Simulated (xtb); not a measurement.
A geometry relaxed with GFN2-xTB run with xtb, charge -1, multiplicity 3:

```xyz
6

F      2.5882     0.0370     0.2978
B      1.3762    -0.3541    -0.3448
Si    -0.4217     0.0042    -0.0351
H     -1.0553     1.4273    -0.0976
H     -1.2996    -0.7039    -1.0796
H     -1.1878    -0.4105     1.2592
```

### Question
Write the SMILES and the bond lengths and angles.

### Answer
`F[B-][SiH3]`
Bonds (Å): F1–B2 1.426, B2–Si3 1.859, Si3–H4 1.559, Si3–H5 1.537, Si3–H6 1.560. Bond angles (°): F1–B2–Si3 133.9, B2–Si3–H4 124.2, B2–Si3–H5 110.5, B2–Si3–H6 124.2, H4–Si3–H5 99.3, H4–Si3–H6 94.4, H5–Si3–H6 99.3.
